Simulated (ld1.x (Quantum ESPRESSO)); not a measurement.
**Pseudopotential generation for niobium (Nb): PAW, BP86, scalar-relativistic.**

Input for ld1.x (Quantum ESPRESSO) 7.5:

```
&input
   title='Nb', zed=41., rel=1, dft='BP', iswitch=3,
   config='[Kr] 4d4 5s0.5 5p0.5',
   nld=3, rlderiv=2.85, eminld=-6.0, emaxld=5.0, deld=0.02
 /
 &inputp
   pseudotype=3, lpaw=.true., tm=.true., lloc=-1, rcloc=2.45,
   nlcc=.true., new_core_ps=.true.,
   which_augfun='GAUSS', rmatch_augfun=1.50,
   file_pseudopw='Nb.UPF', file_wfcaegen='ae.wfc', file_wfcncgen='nc.wfc', file_beta='beta', file_chi='chi', file_wfcusgen='us.wfc'
 /
6
4S  1  0   2.00   0.00  1.60  1.80  0.0
5S  2  0   0.50   0.00  1.60  1.80  0.0
4P  2  1   6.00   0.00  2.00  2.60  0.0
5P  3  1   0.50   0.00  2.00  2.60  0.0
4D  3  2   4.00   0.00  2.35  2.45  0.0
4D  3  2   0.00   1.00  2.35  2.45  0.0
 &test
   configts(1)='4s2 4p6 4d4 5s0.5 5p0.5'
 /
```

Command:

```bash
ld1.x < Nb.in > Nb.out
```

Resulting log (shortened: banner, matrices, multipoles, cross overlaps and the repeated all-electron block are left out):

```
Program LD1 v.7.5
     --------------------------- All-electron run ----------------------------

     Nb
     scalar relativistic calculation

     atomic number is 41.00
     dft =BP   lsd =0 sic =0 latt =0  beta=0.20 tr2=1.0E-14
     Exchange-correlation= BP
                           (   1   1   1   1   0   0   0)
     mesh =1227 r(mesh) = 100.62774 a.u. xmin = -7.00 dx = 0.01250
     1 Ry =  13.60569312 eV, c = 137.03599908

     n l     nl                  e(Ry)          e(Ha)          e(eV)
     1 0     1S 1( 2.00)     -1382.7753      -691.3876    -18813.6157
     2 0     2S 1( 2.00)      -193.4627       -96.7314     -2632.1945
     2 1     2P 1( 6.00)      -172.7518       -86.3759     -2350.4074
     3 0     3S 1( 2.00)       -32.3235       -16.1618      -439.7837
     3 1     3P 1( 6.00)       -25.5544       -12.7772      -347.6855
     4 0     4S 1( 2.00)        -4.3496        -2.1748       -59.1797
     4 1     4P 1( 6.00)        -2.5936        -1.2968       -35.2872
     3 2     3D 1(10.00)       -14.4893        -7.2446      -197.1370
     4 2     4D 1( 4.00)        -0.2768        -0.1384        -3.7654
     5 0     5S 1( 0.50)        -0.3373        -0.1686        -4.5889
     5 1     5P 1( 0.50)        -0.1170        -0.0585        -1.5914

     final scf error:  9.8E-15 reached in  33 iterations

     Etot =   -7640.822415 Ry,   -3820.411208 Ha, -103958.684992 eV

     Ekin =    7867.178550 Ry,    3933.589275 Ha,  107038.417094 eV
     Encl =  -18404.332511 Ry,   -9202.166255 Ha, -250403.700276 eV
     Eh   =    3135.341412 Ry,    1567.670706 Ha,   42658.493081 eV
     Exc  =    -239.009866 Ry,    -119.504933 Ha,   -3251.894891 eV

     normalization and overlap integrals

     s(1S/1S) =  1.000000  <r> =   0.0361  <r2> =    0.0018  r(max) =   0.0235
     s(2S/2S) =  1.000000  <r> =   0.1580  <r2> =    0.0294  r(max) =   0.1335
     s(2P/2P) =  1.000000  <r> =   0.1377  <r2> =    0.0232  r(max) =   0.1066
     s(3S/3S) =  1.000000  <r> =   0.4432  <r2> =    0.2251  r(max) =   0.3961
     s(3P/3P) =  1.000000  <r> =   0.4458  <r2> =    0.2315  r(max) =   0.3912
     s(4S/4S) =  1.000000  <r> =   1.1586  <r2> =    1.5233  r(max) =   1.0371
     s(4P/4P) =  1.000000  <r> =   1.3029  <r2> =    1.9512  r(max) =   1.1179
     s(3D/3D) =  1.000000  <r> =   0.4330  <r2> =    0.2262  r(max) =   0.3325
     s(4D/4D) =  1.000000  <r> =   2.1845  <r2> =    6.0555  r(max) =   1.4902
     s(5S/5S) =  1.000000  <r> =   3.6722  <r2> =   15.4847  r(max) =   3.0387
     s(5P/5P) =  1.000000  <r> =   5.2200  <r2> =   31.8263  r(max) =   4.1534

     ------------------------ End of All-electron run ------------------------

     --------------------- Generating PAW atomic setup --------------------

      Generating local potential from pseudized AE potential:
      Matching radius rcloc =   2.4500

      Local pseudo, rcloc= 2.426 Estimated cut-off energy=     4.20 Ry

      Computing core charge for nlcc:

       r > 0.76 : true rho core
      Core charge pseudized with two Bessel functions
      Integrated core pseudo-charge :  15.18
      Wfc-us  4S rcutus= 1.798  Estimated cut-off energy=    16.78 Ry
      Wfc-us  5S rcutus= 1.798  Estimated cut-off energy=    33.58 Ry
      Wfc-us  4P rcutus= 2.615  Estimated cut-off energy=    12.92 Ry
      Wfc-us  5P rcutus= 2.615  Estimated cut-off energy=    24.31 Ry
      Wfc-us  4D rcutus= 2.426  Estimated cut-off energy=    19.56 Ry
      Wfc-us  4D rcutus= 2.426  Estimated cut-off energy=    33.08 Ry

     Required augmentation: GAUSS   radius:    1.500000
     Message from routine us2paw:
     GAUSS augmentation functions are ususally harder than BESSEL; use BESSEL instead unless you have discontinuity in local potential

     Estimated PAW energy = -335.120776 Ryd

     ------------------- End of pseudopotential generation -------------------

     Computing logarithmic derivative in   2.83686
     Computing logarithmic derivative in   2.83686
     Computing the partial wave expansion
     R is outside the sphere for l=    0 j= 0.00
     R is outside the sphere for l=    0 j= 0.00
     R is outside the sphere for l=    1 j= 0.00
     R is outside the sphere for l=    1 j= 0.00
     R is outside the sphere for l=    2 j= 0.00
     R is outside the sphere for l=    2 j= 0.00

     ---------------------- Testing the pseudopotential ----------------------

     Nb
     scalar relativistic calculation

     atomic number is 41.00   valence charge is 13.00
     dft = SLA  PZ   B88  P86   lsd =0 sic =0 latt =0  beta=0.20 tr2=1.0E-14
     mesh =1227 r(mesh) = 100.62774 xmin = -7.00 dx = 0.01250

     n l     nl             e AE (Ry)        e PS (Ry)    De AE-PS (Ry)
     1 0     4S   1( 2.00)       -4.34963       -4.34962       -0.00001
     2 1     4P   1( 6.00)       -2.59356       -2.59355       -0.00001
     3 2     4D   1( 4.00)       -0.27675       -0.27675       -0.00001
     2 0     5S   1( 0.50)       -0.33727       -0.33727       -0.00000
     3 1     5P   1( 0.50)       -0.11696       -0.11696       -0.00000

     eps = 9.9E-16  iter =  6

     Etot =   -7640.822415 Ry,   -3820.411208 Ha, -103958.684992 eV
     Etotps =  -335.120774 Ry,    -167.560387 Ha,   -4559.550416 eV

     Ekin =     162.870122 Ry,      81.435061 Ha,    2215.960897 eV
     Encl =    -351.176105 Ry,    -175.588053 Ha,   -4777.994317 eV
     Ehrt =      92.195124 Ry,      46.097562 Ha,    1254.378567 eV
     Ecxc =    -239.009915 Ry,    -119.504958 Ha,   -3251.895564 eV
     (Ecc =     -55.463895 Ry,     -27.731947 Ha,    -754.624730 eV)

     ---------------------- End of pseudopotential test ----------------------
```

Generation and configuration tests took about 2.2 s on one core of a shared server CPU.

Transferability test of the new file with ld1.x, input:

```
&input
   title='Nb', zed=41., rel=1, dft='BP', iswitch=2,
   config='[Kr] 4d4 5s0.5 5p0.5'
 /
 &test
   file_pseudo='Nb.UPF', nconf=8,
   configts(1)='4s2 4p6 4d4 5s0.5 5p0.5',
   configts(2)='4s2 4p6 4d4 5s1 5p0',
   configts(3)='4s2 4p6 4d4 5s0 5p0',
   configts(4)='4s2 4p6 4d3 5s0 5p0',
   configts(5)='4s1 4p6 4d4 5s1 5p0',
   configts(6)='4s2 4p6 4d4 5s0 5p1',
   configts(7)='4s2 4p6 4d4.5 5s0.5 5p0',
   configts(8)='4s2 4p6 4d3 5s2 5p0'
 /
```

```bash
ld1.x < Nb.test.in > Nb.test.out
```

Pseudopotential blocks of its output, shortened (energy terms left out; the distinct warnings before each block abridged to one line each):

```
     ---------------------- Testing the pseudopotential ----------------------

     n l     nl             e AE (Ry)        e PS (Ry)    De AE-PS (Ry)
     1 0     4S   1( 2.00)       -4.34963       -4.34962       -0.00001
     2 1     4P   1( 6.00)       -2.59356       -2.59355       -0.00001
     3 2     4D   1( 4.00)       -0.27675       -0.27675       -0.00001
     2 0     5S   1( 0.50)       -0.33727       -0.33727       -0.00000
     3 1     5P   1( 0.50)       -0.11696       -0.11696       -0.00000

     eps = 3.2E-15  iter =  6

     Etot =   -7640.822415 Ry,   -3820.411208 Ha, -103958.684989 eV
     Etotps =  -335.120774 Ry,    -167.560387 Ha,   -4559.550411 eV

     ---------------------- End of pseudopotential test ----------------------

          ---------------------- Testing the pseudopotential ----------------------

     n l     nl             e AE (Ry)        e PS (Ry)    De AE-PS (Ry)
     1 0     4S   1( 2.00)       -4.30261       -4.30366        0.00105
     2 1     4P   1( 6.00)       -2.54614       -2.54757        0.00143
     3 2     4D   1( 4.00)       -0.23376       -0.23393        0.00017
     2 0     5S   1( 1.00)       -0.30587       -0.30581       -0.00006
     3 1     5P   1( 0.00)       -0.08907       -0.08857       -0.00049

     eps = 5.3E-15  iter = 12

     Etot =   -7640.931563 Ry,   -3820.465781 Ha, -103960.170019 eV
     Etotps =  -335.230066 Ry,    -167.615033 Ha,   -4561.037398 eV
     dEtot_ae =      -0.109148 Ry
     dEtot_ps =      -0.109292 Ry,   Delta E=       0.000144 Ry

     ---------------------- End of pseudopotential test ----------------------

          ---------------------- Testing the pseudopotential ----------------------

     n l     nl             e AE (Ry)        e PS (Ry)    De AE-PS (Ry)
     1 0     4S   1( 2.00)       -4.77396       -4.77464        0.00068
     2 1     4P   1( 6.00)       -3.02016       -3.02142        0.00126
     3 2     4D   1( 4.00)       -0.69463       -0.69487        0.00024
     2 0     5S   1( 0.00)       -0.70424       -0.70426        0.00002
     3 1     5P   1( 0.00)       -0.42577       -0.42478       -0.00098

     eps = 9.8E-15  iter = 11

     Etot =   -7640.429523 Ry,   -3820.214761 Ha, -103953.339417 eV
     Etotps =  -334.727935 Ry,    -167.363968 Ha,   -4554.205566 eV
     dEtot_ae =       0.392892 Ry
     dEtot_ps =       0.392839 Ry,   Delta E=       0.000053 Ry

     ---------------------- End of pseudopotential test ----------------------

          BEWARE! Errors in PS-KS equations
     Warning: n=1, l=0 expected 0 nodes, found 1
     Warning: n=2, l=0 expected 1 nodes, found 3
     Warning: n=2, l=1 expected 0 nodes, found 1
     ---------------------- Testing the pseudopotential ----------------------

     n l     nl             e AE (Ry)        e PS (Ry)    De AE-PS (Ry)
     1 0     4S   1( 2.00)       -5.58564       -7.30970        1.72407  !
     2 1     4P   1( 6.00)       -3.81889       -3.81889        0.00000
     3 2     4D   1( 3.00)       -1.41108       -1.43164        0.02056  !
     2 0     5S   1( 0.00)       -1.24502       -1.24502        0.00000
     3 1     5P   1( 0.00)       -0.88954       -0.88954        0.00000

     eps = 9.7E-22  iter =  6

     Etot =   -7639.388638 Ry,   -3819.694319 Ha, -103939.177462 eV
     Etotps =  -262.670947 Ry,    -131.335473 Ha,   -3573.820293 eV
     dEtot_ae =       1.433777 Ry
     dEtot_ps =      72.449827 Ry,   Delta E=     -71.016051 Ry

     ---------------------- End of pseudopotential test ----------------------
```

The test run then stopped with an error in new_paw_hamiltonian: “negative rho”.
